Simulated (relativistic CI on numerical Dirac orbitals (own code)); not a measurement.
**Sensitivity of the levels of Lr¹⁸⁺ to α and to the nuclear radius**

These numbers are calculated, not measured: Dirac-Coulomb-Breit CI, orbitals from a KLI potential per configuration, derivatives by finite differences, unscaled Slater integrals, QED left out (own radial code, finite nucleus).

Configurations in the expansion (outside the closed core [Xe] 4f14 5d10): 5f⁵6s², 5f³6s²6p7s, 5f³6s²7s², 5f⁵7s². The list is cut by size and lacks configurations that can hold low levels.

With x = (α/α₀)² − 1 an excitation energy changes as ω = ω₀ + qx; K = 2q/ω₀ is the relative enhancement. Terms are leading LS components, so labels can repeat. The field-shift factor is F = δν/δ⟨r²⟩ for the transition from the lowest level.

Lowest level 5f⁵6s² ⁶H°5/2.

```tsv
Level	ω₀ (cm⁻¹)	q (cm⁻¹)	K	F (GHz/fm²)
5f⁵6s² ⁶H°7/2	16008.8	20860	2.61	12.4
5f⁵6s² ⁶F°5/2	22470.1	16760	1.49	10.9
5f⁵6s² ⁶F°3/2	24249.4	19010	1.57	12.3
5f⁵6s² ⁶F°1/2	26933.7	22890	1.7	14.6
5f⁵6s² ⁶H°9/2	27327.3	29790	2.18	18.1
5f⁵6s² ⁶H°11/2	34446.2	29940	1.74	19
5f⁵6s² ⁶F°7/2	35252.6	29050	1.65	18.6
5f⁵6s² ⁴M°15/2	36222.9	17310	0.956	12.8
5f⁵6s² ⁶H°13/2	38660.5	26660	1.38	17.8
5f⁵6s² ⁶F°9/2	44054.5	30750	1.4	20.3
5f⁵6s² ⁶F°5/2	47391.9	35950	1.52	23.3
5f⁵6s² ⁶F°11/2	51092.7	32710	1.28	22.1
5f⁵6s² ⁶H°15/2	52066.1	41310	1.59	26.7
```

At this charge energies of transitions that change n are usually good to better than 1 %, and those within a shell (Δn = 0) to a few per cent. Terms inside the open d or f shell come out 10 to 20 % too wide with unscaled integrals.
